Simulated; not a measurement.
`CC[CH2][AlH][F]` + PH₃ → `[F][AlH][PH2]` + propane  (ligand exchange at the Al–C bond)

Computed with an electronic-structure code on PBE0-D4/def2-TZVP structures; ΔE is electronic, products minus reactants. CBS: MP2 limit from def2 TZ/QZ plus the TZ coupled-cluster correction, frozen cores. This one scheme is used for every species. Functionals use def2-TZVPP. B3LYP here is the variant with VWN-RPA as its local correlation; programs differ in this. Each species was taken in one conformer, which may not be the lowest.

`CC[CH2][AlH][F]`:

Z-matrix (Å, degrees):
```
C
C 1 1.520
H 1 1.093 2 111.7
H 1 1.094 2 110.9 3 120.4
H 1 1.094 2 110.9 3 -120.4
C 2 1.529 1 113.2 3 -180.0
H 2 1.096 1 109.1 3 -57.2
H 2 1.096 1 109.1 3 57.3
Al 6 1.947 2 115.3 1 -180.0
H 6 1.099 2 110.1 1 -57.3
H 6 1.099 2 110.1 1 57.3
F 9 1.655 6 118.5 2 179.8
H 9 1.582 6 125.6 2 -0.2
```

PH₃:

Z-matrix (Å, degrees):
```
P
H 1 1.420
H 1 1.420 2 93.1
H 1 1.420 2 93.1 3 93.3
```

`[F][AlH][PH2]`:

```xyz
6

F     0.610    2.059    0.567
Al    0.649    0.408    0.551
P    -0.333   -0.658   -1.252
H     1.431   -0.306    1.721
H    -0.870   -1.671   -0.410
H    -1.488    0.168   -1.176
```

`CCC`:

Z-matrix (Å, degrees):
```
C
C 1 1.519
H 1 1.094 2 111.1
H 1 1.094 2 111.1 3 119.5
H 1 1.093 2 111.7 3 -120.3
C 2 1.519 1 112.7 3 -59.7
H 2 1.095 1 109.5 3 178.2
H 2 1.095 1 109.5 3 62.4
H 6 1.094 2 111.0 1 59.7
H 6 1.093 2 111.7 1 -180.0
H 6 1.094 2 111.1 1 -59.7
```

```tsv
level	ΔE (eV)
PBE-D4	-0.65
B3LYP-D4	-0.59
ωB97X-V	-0.59
B2PLYP	-0.60
r2SCAN	-0.65
HF/def2-TZVPP	-0.62
CCSD/def2-TZVPP	-0.59
CCSD(T)/def2-TZVPP	-0.59
```

Problem. What does CCSD(T)/CBS give? (Best estimate.)

Solution. Computed: -0.61 eV. The listed levels differ from it by -0.04, 0.02, 0.02, 0.01, -0.04, -0.01, 0.02, 0.02 eV.

Largest T1 diagnostic among the species: 0.014.

CCSD(T)/CBS has its own doubt, a few kJ/mol and more with outer-core shells, so smaller differences from it don't rank the levels.

Wall-clock times of runs on species here (4 to 13 atoms): PBE0-D4/def2-TZVPP single point (4 runs), 0.65 to 3.2 s each on 2 to 4 threads; B3LYP-D4/def2-TZVPP single point (4 runs), 0.85 to 4.9 s each on 2 to 4 threads; PBE0-D4/def2-TZVP relaxation (4 runs), 2.5 s to 2.1 min each on 2 to 4 threads; PBE0-D4/def2-TZVP vibrational analysis (3 runs), 8.5 s to 1.7 min each on 2 threads. They ran on Arm Neoverse V1 or Intel Xeon at 2.6 GHz (where recorded). Some hosts were shared, so the times are rough. The program was a development build.
